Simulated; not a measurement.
Program: an electronic-structure code. Geometries: PBE0-D4/def2-TZVP. ΔE: electronic, gas phase. CCSD(T)/CBS adds triple-zeta CCSD(T) − MP2 to the extrapolated MP2 energy (def2 sets, frozen cores). DFT in def2-TZVPP. For Ge outer-core shells are correlated without core-valence functions, which leaves a few kJ/mol of doubt a bond. Scalar relativity is left out up to krypton. Each species was taken in one conformer, which may not be the lowest.

Reaction (ligand exchange at the Si–C bond): `FCCC[SiH3]` + `[OH][GeH2][OH]` → `[OH][GeH2][O][SiH3]` + `CCCF`

`FCCC[SiH3]`:

Cartesian coordinates in Å:
```
F -0.491 -0.752 2.502
C 0.704 -0.401 1.895
C 0.566 -0.463 0.394
C -0.475 0.506 -0.156
Si -0.695 0.397 -2.015
H 1.470 -1.094 2.253
H 0.954 0.612 2.229
H 0.317 -1.492 0.111
H 1.552 -0.253 -0.037
H -1.443 0.316 0.319
H -0.205 1.537 0.101
H -1.120 -0.976 -2.406
H 0.590 0.697 -2.706
H -1.722 1.366 -2.484
```

`[OH][GeH2][OH]`:

Z-matrix (Å, degrees):
```
Ge
O 1 1.773
O 1 1.776 2 110.8
H 1 1.525 2 104.9 3 114.7
H 1 1.543 2 109.7 3 -119.9
H 2 0.959 1 113.6 3 70.1
H 3 0.959 1 113.3 2 -91.5
```

`[OH][GeH2][O][SiH3]`:

Z-matrix (Å, degrees):
```
Ge
O 1 1.769
O 1 1.771 2 108.9
H 1 1.530 2 110.0 3 -114.4
H 1 1.534 2 105.0 3 119.8
Si 2 1.638 1 134.0 3 55.1
H 3 0.960 1 113.2 2 67.9
H 6 1.490 2 110.9 1 36.0
H 6 1.487 2 110.9 1 -84.7
H 6 1.485 2 108.1 1 155.8
```

`CCCF`:

Cartesian coordinates in Å:
```
C -1.175 0.301 0.434
C 0.075 -0.549 0.283
C 1.084 0.043 -0.667
F 1.532 1.268 -0.193
H -0.924 1.298 0.802
H -1.877 -0.151 1.136
H -1.689 0.419 -0.524
H 0.555 -0.697 1.255
H -0.184 -1.546 -0.093
H 0.645 0.218 -1.655
H 1.959 -0.605 -0.777
```

```json
{"level": "PBE-D4", "ΔE (kJ/mol)": "-98.8", "difference from CCSD(T)/CBS": "14.8"}
{"level": "PBE0-D4", "ΔE (kJ/mol)": "-104.9", "difference from CCSD(T)/CBS": "8.7"}
{"level": "ωB97X-V", "ΔE (kJ/mol)": "-112.9", "difference from CCSD(T)/CBS": "0.7"}
{"level": "B2PLYP", "ΔE (kJ/mol)": "-118.3", "difference from CCSD(T)/CBS": "-4.7"}
{"level": "PBE", "ΔE (kJ/mol)": "-99.3", "difference from CCSD(T)/CBS": "14.3"}
{"level": "HF/def2-TZVPP", "ΔE (kJ/mol)": "-137.3", "difference from CCSD(T)/CBS": "-23.7"}
{"level": "MP2/def2-TZVPP", "ΔE (kJ/mol)": "-115.8", "difference from CCSD(T)/CBS": "-2.2"}
{"level": "CCSD(T)/def2-TZVPP", "ΔE (kJ/mol)": "-114.6", "difference from CCSD(T)/CBS": "-1.0"}
{"level": "MP2/def2-QZVPP", "ΔE (kJ/mol)": "-115.7", "difference from CCSD(T)/CBS": "-2.1"}
{"level": "HF/CBS(def2)", "ΔE (kJ/mol)": "-138.9", "difference from CCSD(T)/CBS": "-25.3"}
{"level": "CCSD(T)/CBS", "ΔE (kJ/mol)": "-113.6", "difference from CCSD(T)/CBS": "0"}
```

Largest T1 diagnostic among the species: 0.012.

In def2-TZVPP, CCSD(T) changes the Hartree–Fock value by +22.7 kJ/mol (the triples alone add +3.0 kJ/mol) and MP2 changes it by +21.5 kJ/mol. From PBE to PBE0 (25 % exact exchange), in def2-TZVPP and without D4, ΔE moves by −6.0 kJ/mol.

CCSD(T)/CBS has its own doubt, a few kJ/mol and more with outer-core shells, so smaller differences from it don't rank the levels.

Wall times of runs on species here (7 to 14 atoms): PBE-D4/def2-TZVPP single point (4 runs), 0.8 to 2.9 s each; PBE0-D4/def2-TZVPP single point (4 runs), 0.8 to 3.4 s each; wB97X-V/def2-TZVPP single point (4 runs), 2.1 to 8.5 s each; PBE0-D4/def2-TZVP relaxation (4 runs), 10 to 41 s each; PBE0-D4/def2-TZVP vibrational analysis (2 runs), 27 to 71 s each; CCSD(T)/def2-TZVPP single point (4 runs), 15 s to 5 min each. They ran on 2 to 4 threads of various Arm Neoverse and Intel Xeon processors (where recorded). Some hosts were shared with other jobs. The program was a development build.
